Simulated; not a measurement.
Born–Oppenheimer molecular dynamics of BF2H3O (7 atoms, charge 0, multiplicity 1). It starts at the highest image of a converged band. Of that band: Neighbouring images differ by up to 1.3 eV, so the band resolves the path poorly. A vibrational analysis at the climbing image gives one clearly imaginary mode, 1386i cm⁻¹: a first-order saddle point.

Theory: RKS PBE0-D4/cc-pVDZ.

- ensemble: NVE (velocity Verlet)
- time step: 0.5 fs
- steps asked: 200
- starting velocities drawn for: 300 K
- seed: 9116

Frames 0.5 fs apart, positions in Å, forces in eV/Å.

Velocities at 25 fs (Å/ps):

```
B -4.68 17.74 -13.98
O -1.36 1.65 7.45
H -8.30 -23.85 -34.95
F 2.30 -4.17 -0.56
F -0.02 -3.30 1.30
H 11.08 1.17 -24.78
H 25.95 -52.75 77.62
```

```xyz
7
Properties=species:S:1:pos:R:3:forces:R:3 time_fs=25 energy_less_start_eV=-0.821 T=1569
B 0.020 0.456 -0.051 0.51 0.61 -0.73
O 0.007 -0.082 1.724 0.99 0.66 1.05
H -0.869 -0.437 1.747 -1.26 -0.64 0.12
F 1.132 -0.211 -0.520 -0.81 0.59 0.55
F -1.172 -0.091 -0.460 0.29 -0.13 0.52
H 0.002 1.694 0.055 0.30 -0.73 0.02
H 0.110 0.407 2.588 -0.02 -0.36 -1.54
7
Properties=species:S:1:pos:R:3:forces:R:3 time_fs=25.5 energy_less_start_eV=-0.786 T=1516
B 0.017 0.465 -0.058 0.69 0.25 -0.79
O 0.006 -0.081 1.727 0.66 0.73 1.57
H -0.875 -0.449 1.730 -0.74 -0.39 0.21
F 1.133 -0.213 -0.520 -0.96 0.70 0.59
F -1.172 -0.093 -0.459 0.31 -0.07 0.54
H 0.008 1.694 0.042 0.27 -0.57 0.04
H 0.123 0.380 2.625 -0.23 -0.66 -2.16
7
Properties=species:S:1:pos:R:3:forces:R:3 time_fs=26 energy_less_start_eV=-0.742 T=1447
B 0.015 0.474 -0.065 0.86 -0.15 -0.84
O 0.006 -0.080 1.731 0.21 0.64 1.90
H -0.882 -0.463 1.713 -0.14 -0.10 0.32
F 1.134 -0.215 -0.520 -1.09 0.81 0.62
F -1.172 -0.095 -0.458 0.33 -0.01 0.55
H 0.014 1.692 0.030 0.23 -0.36 0.07
H 0.136 0.351 2.657 -0.41 -0.83 -2.60
7
Properties=species:S:1:pos:R:3:forces:R:3 time_fs=26.5 energy_less_start_eV=-0.694 T=1374
B 0.013 0.483 -0.073 1.02 -0.59 -0.89
O 0.005 -0.079 1.736 -0.25 0.43 2.04
H -0.890 -0.477 1.697 0.46 0.19 0.44
F 1.135 -0.216 -0.520 -1.21 0.92 0.64
F -1.172 -0.096 -0.457 0.35 0.06 0.56
H 0.021 1.690 0.018 0.19 -0.12 0.09
H 0.147 0.321 2.682 -0.55 -0.88 -2.86
7
Properties=species:S:1:pos:R:3:forces:R:3 time_fs=27 energy_less_start_eV=-0.651 T=1308
B 0.011 0.492 -0.080 1.15 -1.04 -0.94
O 0.005 -0.077 1.740 -0.67 0.17 1.99
H -0.896 -0.490 1.682 0.97 0.44 0.55
F 1.135 -0.218 -0.520 -1.32 1.01 0.65
F -1.171 -0.098 -0.456 0.38 0.13 0.57
H 0.029 1.687 0.006 0.16 0.13 0.12
H 0.157 0.289 2.701 -0.65 -0.84 -2.94
7
Properties=species:S:1:pos:R:3:forces:R:3 time_fs=27.5 energy_less_start_eV=-0.620 T=1261
B 0.010 0.500 -0.088 1.26 -1.50 -0.98
O 0.004 -0.076 1.745 -1.02 -0.10 1.78
H -0.901 -0.503 1.669 1.35 0.63 0.66
F 1.136 -0.220 -0.520 -1.42 1.10 0.66
F -1.171 -0.100 -0.455 0.41 0.20 0.58
H 0.037 1.684 -0.005 0.12 0.39 0.14
H 0.166 0.254 2.712 -0.70 -0.73 -2.83
7
Properties=species:S:1:pos:R:3:forces:R:3 time_fs=28 energy_less_start_eV=-0.606 T=1239
B 0.009 0.509 -0.096 1.34 -1.93 -1.02
O 0.003 -0.075 1.750 -1.27 -0.36 1.39
H -0.902 -0.513 1.656 1.60 0.76 0.75
F 1.136 -0.221 -0.520 -1.50 1.19 0.66
F -1.171 -0.101 -0.454 0.44 0.28 0.58
H 0.045 1.683 -0.017 0.09 0.63 0.16
H 0.172 0.218 2.717 -0.71 -0.57 -2.52
7
Properties=species:S:1:pos:R:3:forces:R:3 time_fs=28.5 energy_less_start_eV=-0.607 T=1240
B 0.008 0.517 -0.104 1.41 -2.31 -1.05
O 0.002 -0.074 1.756 -1.44 -0.59 0.81
H -0.899 -0.522 1.646 1.70 0.81 0.82
F 1.136 -0.223 -0.520 -1.57 1.26 0.66
F -1.171 -0.103 -0.453 0.48 0.36 0.59
H 0.053 1.683 -0.028 0.06 0.83 0.18
H 0.178 0.180 2.716 -0.65 -0.37 -2.00
7
Properties=species:S:1:pos:R:3:forces:R:3 time_fs=29 energy_less_start_eV=-0.616 T=1253
B 0.007 0.524 -0.113 1.45 -2.61 -1.08
O 0.001 -0.073 1.761 -1.52 -0.76 0.05
H -0.892 -0.530 1.638 1.66 0.79 0.86
F 1.136 -0.224 -0.519 -1.63 1.32 0.65
F -1.170 -0.104 -0.452 0.53 0.44 0.59
H 0.062 1.685 -0.038 0.04 0.96 0.19
H 0.181 0.142 2.710 -0.52 -0.15 -1.25
7
Properties=species:S:1:pos:R:3:forces:R:3 time_fs=29.5 energy_less_start_eV=-0.624 T=1264
B 0.007 0.531 -0.122 1.48 -2.81 -1.09
O 0.000 -0.072 1.767 -1.52 -0.83 -0.87
H -0.882 -0.535 1.631 1.46 0.69 0.85
F 1.136 -0.225 -0.519 -1.67 1.38 0.63
F -1.170 -0.106 -0.451 0.57 0.53 0.59
H 0.071 1.689 -0.048 0.01 1.00 0.20
H 0.184 0.103 2.701 -0.33 0.05 -0.30
7
Properties=species:S:1:pos:R:3:forces:R:3 time_fs=30 energy_less_start_eV=-0.620 T=1259
B 0.007 0.537 -0.131 1.49 -2.91 -1.10
O -0.002 -0.071 1.772 -1.41 -0.77 -1.85
H -0.867 -0.538 1.627 1.10 0.49 0.80
F 1.136 -0.226 -0.518 -1.69 1.42 0.61
F -1.169 -0.107 -0.450 0.62 0.61 0.58
H 0.079 1.696 -0.058 -0.02 0.96 0.19
H 0.185 0.064 2.692 -0.09 0.20 0.76
7
Properties=species:S:1:pos:R:3:forces:R:3 time_fs=30.5 energy_less_start_eV=-0.605 T=1236
B 0.008 0.542 -0.140 1.49 -2.91 -1.09
O -0.004 -0.071 1.778 -1.16 -0.53 -2.71
H -0.851 -0.541 1.625 0.59 0.20 0.69
F 1.135 -0.226 -0.518 -1.70 1.46 0.58
F -1.169 -0.108 -0.448 0.66 0.68 0.58
H 0.088 1.704 -0.067 -0.06 0.83 0.19
H 0.187 0.026 2.684 0.18 0.27 1.76
```

Of the whole run (100 fs, mean temperature of the second half 873 K): The conserved energy stayed within 0.28 meV per atom of its start (net change -0.14 meV per atom), so the integration is sound. The kinetic energy rose, since the run started high on the potential surface and went downhill. It ends in pieces (BF2H + H2O), so much of that is their flight and rotation, not heat. A run of 0.1 ps of so small a system gives no equilibrium averages. The orbitals stay closed-shell, which can raise the energy where a bond breaks towards radicals; this wasn't checked here.

Run time: 5.6 min on 1 thread of Arm Neoverse V2, on a shared host, peak memory 0.12 GiB.
